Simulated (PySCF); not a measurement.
Geometry:
```
atom   x (Å)   y (Å)   z (Å)
 Al1  -1.042  -1.465   0.120
  C2  -2.345  -2.800  -0.457
  C3  -1.111  -0.670   1.906
  S4   0.527  -0.983  -1.346
 Al5   1.303   0.988  -0.766
  C6   0.281   2.246   0.330
  C7   3.064   1.418  -1.494
  H8  -2.991  -3.150   0.363
  H9  -1.848  -3.677  -0.902
 H10  -2.999  -2.383  -1.242
 H11  -1.974   0.014   1.994
 H12  -0.214  -0.104   2.197
 H13  -1.272  -1.465   2.655
 H14   0.338   3.255  -0.112
 H15  -0.782   1.987   0.452
 H16   0.716   2.325   1.342
 H17   3.398   2.439  -1.255
 H18   3.820   0.713  -1.108
 H19   3.068   1.304  -2.591
```

Method: geometry from PBE0-D3(BJ)/def2-SVP, GIAO B3LYP/pcSseg-1 (pcSseg-2 on Al) shieldings, in PySCF (one computed conformer, non-relativistic, no solvent, fast rotation and ring inversion assumed for equivalent nuclei).

δ = σ(ref) − σ, references computed at the same level: 13C (σref 179.24) and 1H (σref 31.38) vs TMS; 27Al (σref 571.15) against [Al(H2O)6]3+; CS2 for 33S (σref 485.41).

| atoms | nucleus | count | δ (ppm) |
| --- | --- | --- | --- |
| H8/H9/H10/H11/H12/H13/H14/H15/H16/H17/H18/H19 | 1H | 12 | ? |
| C2/C3/C6/C7 | 13C | 4 | ? |
| S4 | 33S | 1 | -127 |
| Al1/Al5 | 27Al | 2 | 305.0 |

Question: Fill in the missing shifts.

Answer: 
- C2/C3/C6/C7: -4.2 ppm, carbon bonded to Al, 3 H
- H8/H9/H10/H11/H12/H13/H14/H15/H16/H17/H18/H19: -0.19 ppm, hydrogen on a carbon bonded to Al

Shifts are as computed, not scaled to solution data. Of 1211 compounds with measured shifts, 218 miss one by over three times the rms of a fit or turn the order of signals round; such compounds aren't used in these exercises.

Cost: the B3LYP/pcSseg-1 Al:pcSseg-2 NMR shielding run behind this (19 atoms in its input) needed 37 s of wall time on one thread of Arm Neoverse V1, with a peak memory of 1.2 GiB. The host was shared with other jobs.
